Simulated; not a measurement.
Program: an electronic-structure code. Geometries: PBE0-D4/def2-TZVP. ΔE: electronic, gas phase. CBS: MP2 limit from def2 TZ/QZ plus the TZ coupled-cluster correction, frozen cores. This one scheme is used for every species. Functionals use def2-TZVPP. B3LYP here is the variant with VWN-RPA as its local correlation; programs differ in this. One conformer a species, not always the lowest.

Consider the ligand exchange at the Si–N bond: `C=N[SiH2]Cl` + `N[SiH2]N` → `N[SiH2]N[SiH2]Cl` + `C=N`.

`C=N[SiH2]Cl`:

```xyz
8

C     0.288   -1.499    0.134
N    -0.024   -0.455    0.760
Si   -0.252    1.130    0.127
Cl    0.041    1.238   -1.916
H     0.463   -1.534   -0.951
H     0.401   -2.448    0.671
H    -1.644    1.540    0.404
H     0.728    2.029    0.770
```

`N[SiH2]N`:

Z-matrix (Å, degrees):
```
Si
N 1 1.711
N 1 1.711 2 108.5
H 1 1.493 2 103.5 3 -125.0
H 1 1.493 2 117.1 3 116.6
H 2 1.006 1 120.5 3 150.7
H 2 1.007 1 121.6 3 -58.1
H 3 1.006 1 120.5 2 150.7
H 3 1.007 1 121.6 2 -58.1
```

`N[SiH2]N[SiH2]Cl`:

Cartesian coordinates in Å:
```
N -1.428 1.696 -0.018
Si -0.782 0.351 0.814
N -0.146 -0.814 -0.296
Si 1.487 -1.268 -0.493
Cl 2.554 0.072 -1.657
H -0.853 2.299 -0.584
H -2.242 2.172 0.333
H -1.919 -0.183 1.608
H 0.373 0.628 1.712
H -0.771 -1.092 -1.041
H 2.162 -1.294 0.820
H 1.562 -2.567 -1.198
```

`C=N`:

```xyz
5

C     0.310   -0.084    0.221
N    -0.851    0.375    0.049
H     0.934   -0.524   -0.566
H     0.746   -0.051    1.222
H    -1.139    0.284   -0.926
```

```csv
level,ΔE (kJ/mol)
B3LYP-D4,-20.8
B2PLYP,-19.4
PBE,-16.5
r2SCAN,-18.3
CCSD/def2-TZVPP,-26.2
HF/def2-QZVPP,-20.3
HF/CBS(def2),-20.3
MP2/CBS(def2),-21.5
```

**Question.** What does CCSD(T)/CBS give? (An estimate is asked.)

**Answer.** Computed: -24.2 kJ/mol. The listed levels differ from it by 3.4, 4.8, 7.7, 5.9, -2.0, 3.9, 3.9, 2.7 kJ/mol.

Largest T1 diagnostic among the species: 0.012.

The D4 term adds −4.4 kJ/mol with B3LYP and −2.8 kJ/mol with PBE0; it sums over pairs of atoms, weighted by their polarisabilities, and B3LYP, whose exchange is more repulsive, gets the larger term. In def2-TZVPP, CCSD(T) changes the Hartree–Fock value by −5.9 kJ/mol (the triples alone add −0.2 kJ/mol) and MP2 changes it by −3.2 kJ/mol.

CCSD(T)/CBS has its own doubt, a few kJ/mol and more with outer-core shells, so smaller differences from it don't rank the levels.

Wall-clock times of runs on species here (5 to 12 atoms): PBE0-D4/def2-TZVPP single point (4 runs), 0.8 to 4.7 s each on 2 to 4 threads; B3LYP-D4/def2-TZVPP single point (4 runs), 0.95 to 7 s each on 2 to 4 threads; CCSD(T)/def2-QZVPP single point (2 runs), 12 to 21 s each on 2 threads, plus one NVIDIA H100 GPU for one of the runs; PBE0-D4/def2-TZVP relaxation (4 runs), 8.5 s to 3 min each on 2 to 4 threads; CCSD(T)/def2-TZVPP single point (4 runs), 2.5 s to 4.6 min each on 2 to 4 threads, plus one NVIDIA H100 GPU for one of the runs; PBE0-D4/def2-TZVP vibrational analysis (3 runs), 11 s to 2 min each on 2 threads. They ran on AMD EPYC 7R13 or Arm Neoverse V1 (where recorded). Some hosts and some GPUs were shared, so the times are rough. The program was a development build.
